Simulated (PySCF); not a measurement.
How PBE and CAM-B3LYP compare on the dipole moment of molecules with a metal or metalloid centre.

Values in D, from PySCF. Where two bases are given, the first is that of PBE. CAM-B3LYP is a level with its own limits.

```
system                                basis   PBE  CAM-B3LYP  PBE − CAM-B3LYP
--------------------------------  ---------  ----  ---------  ---------------
In(H)(Me)2(MeCN) singlet          def2-TZVP  6.38       6.58            -0.21
Si(SH)4 singlet                   def2-TZVP  0.00       0.00             0.00
Al(H)(Me)2(SH2) singlet           def2-TZVP  3.19       3.23            -0.05
Se(OMe)2 singlet                  def2-TZVP  2.42       2.61            -0.19
Cd(Me)(OH) singlet                def2-TZVP  2.06       2.20            -0.15
Ge(Br)2(OH)(NH2) singlet          def2-TZVP  1.36       1.35             0.00
Al(Cl)2(OH)(OH2) singlet          def2-TZVP  4.15       4.23            -0.08
B(OEt)(NH2)2 singlet              def2-TZVP  1.36       1.43            -0.07
Si(GeH3)2(H)(NMe2) singlet         def2-SVP  1.73       1.79            -0.06
OB(O)O[SiH2]O[Si](F)(F)F singlet  def2-TZVP  5.10       5.35            -0.25
Ge(Me)(OMe) singlet               def2-TZVP  1.49       1.52            -0.03
Be(Me)(SMe) singlet               def2-TZVP  1.43       1.45            -0.02
Te(NH2)(SMe) singlet              def2-TZVP  2.06       2.08            -0.02
In(H)2(nPr) singlet               def2-TZVP  0.82       0.70             0.12
Ge(Me)(OEt)(NH2)2 singlet          def2-SVP  2.31       2.38            -0.07
F[SiH](F)CC[SiH](F)F singlet      def2-TZVP  2.01       2.26            -0.25
In(GeH3)(Me)2 singlet             def2-TZVP  1.32       1.25             0.06
Se(F)(SeH) singlet                def2-TZVP  1.94       2.14            -0.20
In(CF3)(Cl)2 singlet              def2-TZVP  0.98       0.61             0.37
Bi(Me)(TeH)2 singlet              def2-TZVP  1.97       2.18            -0.21
Si(OH)(OMe)(OEt)(NH2) singlet      def2-SVP  1.02       1.02             0.00
Ni(CO)4 singlet                   def2-TZVP  0.00       0.00             0.00
Al(OH)2(OSiMe3) singlet            def2-SVP  0.93       0.96            -0.03
Al(Cl)(F)(tBu) singlet            def2-TZVP  1.79       1.80            -0.01
```

The mean difference from CAM-B3LYP is -0.06 D (median -0.04) and the mean absolute one 0.10 D (median 0.07); PBE lies above in 4 and below in 20 of 24 cases. It is closest for Si(SH)4 singlet (0.00), Ni(CO)4 singlet (0.00), Ge(Br)2(OH)(NH2) singlet (0.00) and furthest off for In(CF3)(Cl)2 singlet (0.37), F[SiH](F)CC[SiH](F)F singlet (-0.25), OB(O)O[SiH2]O[Si](F)(F)F singlet (-0.25).
